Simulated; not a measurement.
Reaction (ligand exchange at a B–S bond): `BSC(=C)[SiH3]` + `[OH][GeH3]` → `B[O][GeH3]` + `C=C([SiH3])S`

Calculated with an electronic-structure code (gas phase, PBE0-D4/def2-TZVP geometries, no zero-point term in ΔE). CCSD(T)/CBS is the MP2 limit (def2-TZVPP, def2-QZVPP) plus CCSD(T) − MP2 in def2-TZVPP, frozen cores. For Ge outer-core shells are correlated without core-valence functions, which leaves a few kJ/mol of doubt a bond. Scalar relativity is left out up to krypton. Each species was taken in one conformer, which may not be the lowest.

```
        species  CCSD(T)/def2-TZVPP energy (Eh)
`BSC(=C)[SiH3]`                      -791.83130
   `[OH][GeH3]`                     -2153.15031
   `B[O][GeH3]`                     -2178.56721
 `C=C([SiH3])S`                      -766.43002
```

Q: Work out ΔE.

A: ΔE = (-2178.56721) + (-766.43002) − (-791.83130) − (-2153.15031) = -0.01562 Eh = -41.0 kJ/mol. CCSD(T)/CBS gives -37.7 kJ/mol.

Largest T1 diagnostic among the species: 0.014.

The D4 term adds +4.4 kJ/mol with B3LYP and +2.4 kJ/mol with PBE0; it sums over pairs of atoms, weighted by their polarisabilities, and B3LYP, whose exchange is more repulsive, gets the larger term. In def2-TZVPP, CCSD(T) changes the Hartree–Fock value by +18.6 kJ/mol (the triples alone add +3.8 kJ/mol) and MP2 changes it by +21.7 kJ/mol.

B3LYP here is the variant with VWN-RPA as its local correlation; programs differ in this.

Wall times of runs on species here (6 to 12 atoms): PBE0-D4/def2-TZVPP single point (4 runs), 0.4 to 4.2 s each; PBE0-D4/def2-TZVP relaxation (4 runs), 2.2 to 37 s each; MP2/def2-QZVPP single point (3 runs), 19 to 37 s each; CCSD(T)/def2-TZVPP single point (4 runs), 2.5 s to 3.3 min each. They ran on 2 to 4 threads of various Arm Neoverse and Intel Xeon processors. The hosts were shared, so the times are rough. The program was a development build.
